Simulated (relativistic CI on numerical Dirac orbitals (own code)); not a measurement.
Radial parameters of U¹⁷⁺

Method of calculation: Dirac-Coulomb-Breit CI, orbitals from a KLI potential per configuration, model QED, unscaled Slater integrals (own radial code, finite nucleus).

Slater integrals F^k, G^k are unscaled and averaged over j, outside the closed core [Kr] 4d10; ζ comes from projecting the Hamiltonian with its Breit term on Σ l·s of the shell.

- 4f14 5s2 5p6 5d7: F^2(5d,5d) = 129100, F^4(5d,5d) = 88876, ζ(5d) = 30031 cm⁻¹; <r>(5d) = 0.8154, <r^2>(5d) = 0.747 (bohr units).
- 4f14 5s2 5p6 5d6 5f: F^2(5d,5d) = 129270, F^4(5d,5d) = 88991, ζ(5d) = 30267, F^2(5d,5f) = 114050, F^4(5d,5f) = 76864, G^1(5d,5f) = 140330, G^3(5d,5f) = 89068, G^5(5d,5f) = 64598, ζ(5f) = 3660.1 cm⁻¹; <r>(5d) = 0.8139, <r^2>(5d) = 0.7445, <r>(5f) = 0.9586, <r^2>(5f) = 1.041 (bohr units).
- 4f14 5s2 5p5 5d8: ζ(5p) = 311970, F^2(5d,5d) = 129230, F^4(5d,5d) = 88966, F^2(5p,5d) = 134540, G^1(5p,5d) = 166450, G^3(5p,5d) = 105990, ζ(5d) = 30251 cm⁻¹; <r>(5p) = 0.7208, <r^2>(5p) = 0.5818, <r>(5d) = 0.8143, <r^2>(5d) = 0.7451 (bohr units).

Problem. Give the Racah parameters of the d shell in 4f14 5s2 5p6 5d7.

Solution. B = F²/49 − 5F⁴/441 = 1627 cm⁻¹ and C = 35F⁴/441 = 7054 cm⁻¹.

In this model ζ of a weakly bound d, f or g electron outside closed shells comes out too small, for d by up to a factor of two or three and at times with the wrong sign; that of an outer p electron is too small as well.

Averages of the first 10 configurations, taken without configuration mixing, which lowers the lowest level and can move excited configurations by several eV; other configurations of the list can lie among them:

```tsv
Configuration	Parity	States	Average energy above the lowest level (eV)
4f14 5s2 5p6 5d7	even	120	14.1
4f14 5s2 5p6 5d6 5f	odd	2940	132.9
4f14 5s2 5p5 5d8	odd	270	143.0
4f14 5s2 5p6 5d6 6s	even	420	109.1
4f14 5s2 5p4 5d9	even	150	273.9
4f14 5s2 5p6 5d6 5g	even	3780	229.9
4f14 5s2 5p6 5d6 6p	odd	1260	148.0
4f14 5s 5p6 5d8	even	90	250.2
4f14 5s2 5p6 5d5 6s2	even	252	207.5
4f14 5s2 5p6 5d5 5f 6s	odd	7056	229.5
```

The run behind this took 1.8 s of wall time on one thread (processor not recorded).
